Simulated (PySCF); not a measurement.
Species: Mo(C5H4Me)2(SH)2, C12H16MoS2 (singlet state).
Geometry (PBE0-D3(BJ)/def2-SVP, Å), atoms numbered from 1 in this order:
```xyz
31
C12H16MoS2 angstrom
Mo     0.1080   -0.2830   -0.1399
C      0.4567   -0.2275    2.1606
C      1.7805   -0.2544    2.8380
C     -0.2930    0.9393    1.7885
C     -1.5439    0.5131    1.3023
C     -1.5904   -0.9140    1.3621
C     -0.3706   -1.3634    1.8940
H      2.3121   -1.1844    2.5925
H      1.6456   -0.1926    3.9303
H      2.3950    0.5913    2.5000
H      0.0478    1.9682    1.8802
H     -2.3363    1.1666    0.9441
H     -2.4155   -1.5434    1.0324
H     -0.0799   -2.3994    2.0507
C     -0.6910    0.9917   -1.8468
C     -0.8342    2.4747   -1.8132
C      0.4090    0.2652   -2.4086
C      0.1278   -1.1139   -2.3800
C     -1.1406   -1.3036   -1.7802
C     -1.6603   -0.0023   -1.4901
H     -1.5532    2.7921   -1.0443
H     -1.1859    2.8631   -2.7833
H      0.1378    2.9385   -1.5888
H      1.3375    0.7088   -2.7555
H      0.8102   -1.8987   -2.6927
H     -1.6439   -2.2571   -1.6327
H     -2.6559    0.2011   -1.1028
S      2.0558    1.2100   -0.1358
H      3.0799    0.3427   -0.3382
S      1.9141   -1.9410   -0.1232
H      1.2154   -3.0984   -0.2260
```

The closed-shell ground state was solved at several levels (PySCF, density fitting, gas phase). Atoms past krypton carry effective core potentials; spin–orbit coupling is left out.

| level | basis functions | total energy (Eh) | HOMO (eV) | LUMO (eV) | gap (eV) | dipole (D) |
| --- | --- | --- | --- | --- | --- | --- |
| PBE0/def2-SVPD | 456 | -1330.1962 | -5.43 | -0.98 | 4.45 | 5.69 |
| PBE0/pcSseg-1 (def2-TZVP on Mo) | 372 | -1330.6628 | -5.39 | -0.93 | 4.46 | 5.52 |

(1) What might B3LYP/pcSseg-1 (def2-TZVP on Mo) (372 basis functions) give for the same quantities?

(2) How far do the dipole and the HOMO energy spread over the levels?

## Answers

(1) Total energy -1331.5486 Eh, HOMO -5.17 eV, LUMO -1.14 eV, gap 4.03 eV, dipole 5.43 D.

(2) The dipole runs from 5.43 to 5.69 D (mean 5.54 D) and the HOMO from -5.43 to -5.17 eV.

Wall time of the runs with 31 atoms in the input: B3LYP/pcSseg-1 Mo:def2-TZVP NMR shielding, 87 s; PBE0/pcSseg-1 Mo:def2-TZVP NMR shielding, 2 min; TDDFT PBE0/def2-SVPD, 2.8 min. They ran on 2 threads of Intel Xeon 6975P-C. The times give a sense of scale, and aren't a controlled comparison. The hosts were shared with other jobs.
